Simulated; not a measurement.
Reactions of CH5Cl2NSi, SMILES `NC[SiH](Cl)Cl`.

Isolated molecules relaxed with PBE0-D4/def2-TZVP; ΔE leaves out vibrations. CCSD(T)/CBS is the MP2 limit (def2-TZVPP, def2-QZVPP) plus CCSD(T) − MP2 in def2-TZVPP, frozen cores. This one scheme is used for every species. Functionals use def2-TZVPP. Open shells (•) are unrestricted, without spin–orbit coupling. def2 core potentials past Kr. For In outer-core shells are correlated without core-valence functions, which leaves a few kJ/mol of doubt a bond. One conformer a species, not always the lowest.

```json
{"reaction": "`NC[SiH](Cl)Cl` + CH₃SH → `CS[SiH](Cl)Cl` + CH₃NH₂", "CCSD(T)/CBS(def2) (kJ/mol)": "-66"}
{"reaction": "`NC[SiH](Cl)Cl` + CH₄ → `C[SiH](Cl)CN` + HCl", "CCSD(T)/CBS(def2) (kJ/mol)": "?"}
{"reaction": "`NC[SiH](Cl)Cl` + `NCN` → `NCNCN` + `Cl[SiH2]Cl`", "CCSD(T)/CBS(def2) (kJ/mol)": "47"}
{"reaction": "`NC[SiH](Cl)Cl` + `[OH][InH2]` → `NC[O][InH2]` + `Cl[SiH2]Cl`", "CCSD(T)/CBS(def2) (kJ/mol)": "?"}
{"reaction": "`NC[SiH](Cl)Cl` → `C[Si](N)(Cl)Cl`", "CCSD(T)/CBS(def2) (kJ/mol)": "-165"}
{"reaction": "`NC[SiH](Cl)Cl` → `[CH2]N`• + `Cl[SiH]Cl`•", "CCSD(T)/CBS(def2) (kJ/mol)": "352"}
{"reaction": "`NC[SiH](Cl)Cl` + H₂ → `C[SiH](Cl)Cl` + NH₃", "CCSD(T)/CBS(def2) (kJ/mol)": "-118"}
{"reaction": "`NC[SiH](Cl)Cl` + CH₄ → `CC[SiH](Cl)Cl` + NH₃", "CCSD(T)/CBS(def2) (kJ/mol)": "?"}
{"reaction": "`NC[SiH](Cl)Cl` → `N[SiH](Cl)CCl`", "CCSD(T)/CBS(def2) (kJ/mol)": "17"}
```

Question: Fill in the missing values. (Estimate.)

Answer: the program gave: `NC[SiH](Cl)Cl` + CH₄ → `C[SiH](Cl)CN` + HCl: +100.1 kJ/mol; `NC[SiH](Cl)Cl` + `[OH][InH2]` → `NC[O][InH2]` + `Cl[SiH2]Cl`: +57.9 kJ/mol; `NC[SiH](Cl)Cl` + CH₄ → `CC[SiH](Cl)Cl` + NH₃: -41.5 kJ/mol.

Largest T1 diagnostic: 0.017, for `[OH][InH2]`.

Wall times of runs on species here (2 to 14 atoms): PBE0-D4/def2-TZVPP single point (20 runs), 0.05 to 13 s each; PBE0-D4/def2-TZVP vibrational analysis (16 runs), 0.15 s to 8.4 min each. They ran on 2 to 4 threads of various AMD EPYC, Arm Neoverse and Intel Xeon processors (where recorded). Some hosts were shared with other jobs. The program was a development build.
